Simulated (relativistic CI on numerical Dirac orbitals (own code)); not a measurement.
Method of calculation: Dirac-Coulomb-Breit CI, orbitals from a KLI potential per configuration, a model potential for QED, unscaled Slater integrals (own radial code, finite nucleus).

Configurations in the expansion (outside the closed core [Ar] 3d10): 4s²4p⁶4d¹⁰4f¹², 4s²4p⁶4d⁹4f¹³, 4s²4p⁶4d¹⁰4f¹¹5s, 4s²4p⁶4d⁸4f¹⁴, 4s²4p⁶4d¹⁰4f¹⁰5s², 4s²4p⁵4d¹⁰4f¹³, 4s²4p⁶4d¹⁰4f¹¹5p, 4s²4p⁶4d¹⁰4f¹⁰5s5p, 4s²4p⁶4d⁹4f¹²5s, 4s²4p⁶4d⁹4f¹¹5s², 4s²4p⁶4d¹⁰4f¹¹5d, 4s²4p⁴4d¹⁰4f¹⁴, 4s²4p⁶4d⁸4f¹³5s, 4s²4p⁶4d¹⁰4f¹⁰5s5d, 4s²4p⁶4d¹⁰4f¹⁰5p², 4s4p⁶4d¹⁰4f¹³, 4s²4p⁶4d⁹4f¹²5p, 4s²4p⁶4d¹⁰4f¹¹5f, 4s²4p⁵4d⁹4f¹⁴, 4s²4p⁶4d¹⁰4f¹¹6s, 4s²4p⁶4d¹⁰4f¹¹5g, 4s²4p⁶4d⁸4f¹³5d, 4s²4p⁵4d¹⁰4f¹¹5s², 4s²4p⁵4d¹⁰4f¹²5s, 4p⁶4d¹⁰4f¹⁴, 4s²4p⁶4d¹⁰4f¹¹6d, 4s4p⁶4d⁹4f¹⁴, 4s²4p⁶4d¹⁰4f¹¹7s, 4s²4p⁴4d¹⁰4f¹³5s, 4s²4p⁴4d¹⁰4f¹³5p, 4s4p⁵4d¹⁰4f¹⁴, 4p⁶4d¹⁰4f¹³5s. Levels of other configurations are missing.

At this charge energies of transitions that change n are usually good to better than 1 %, and those within a shell (Δn = 0) to a few per cent.

Outline of the computed level scheme of Mc LVIII. Lowest level of each configuration: 4s²4p⁶4d¹⁰4f¹² ³H6 at 0.000 eV; 4s²4p⁶4d¹⁰4f¹¹5s ⁵I°8 at 475.981 eV.

Some strong electric-dipole decays among the lowest 45 levels: 4s²4p⁶4d¹⁰4f¹¹5s ³D°1 → 4s²4p⁶4d¹⁰4f¹² ¹D2 (1.5e+08 s⁻¹); 4s²4p⁶4d¹⁰4f¹¹5s ¹F°3 → 4s²4p⁶4d¹⁰4f¹² ¹D2 (7.3e+07 s⁻¹); 4s²4p⁶4d¹⁰4f¹¹5s ³P°2 → 4s²4p⁶4d¹⁰4f¹² ¹D2 (7.3e+07 s⁻¹); 4s²4p⁶4d¹⁰4f¹¹5s ³D°1 → 4s²4p⁶4d¹⁰4f¹² ³P0 (6.2e+07 s⁻¹); 4s²4p⁶4d¹⁰4f¹¹5s ³I°6 → 4s²4p⁶4d¹⁰4f¹² ³H5 (5.2e+07 s⁻¹); 4s²4p⁶4d¹⁰4f¹¹5s ³D°3 → 4s²4p⁶4d¹⁰4f¹² ³F4 (4.3e+07 s⁻¹); 4s²4p⁶4d¹⁰4f¹¹5s ³H°6 → 4s²4p⁶4d¹⁰4f¹² ³H6 (4.2e+07 s⁻¹); 4s²4p⁶4d¹⁰4f¹¹5s ³G°4 → 4s²4p⁶4d¹⁰4f¹² ³F4 (3.9e+07 s⁻¹).

LS names give the leading component of a level, which can be under half, so a name can repeat, a term be missing and a line seem to break the LS rules.

Run time: the run behind this took 14 s of wall time on one thread (processor not recorded).
